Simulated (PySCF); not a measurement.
Series: para-carborane with X on both carbons. Isolated molecules, 0 K electronic values unless said otherwise. Each species was relaxed from one start; no search for lower structures was made at this level.

Method: PBE0-D3(BJ)/def2-SVP in PySCF. All candidates: neutral, multiplicity 1. 

The dipole moment is 0.00 D, the HOMO comes out as -8.15 eV and the LUMO comes out as -1.01 eV.

Question: Name which member has these values.
A) 1,12-(CN)2-para-carborane
B) 1,12-(ethynyl)2-para-carborane
C) 1,12-H2-para-carborane

Answer: B, 1,12-(ethynyl)2-para-carborane. The others give 1,12-(CN)2-para-carborane: 0.00 D, -9.91 eV, -1.83 eV; 1,12-H2-para-carborane: 0.00 D, -9.15 eV, -0.10 eV
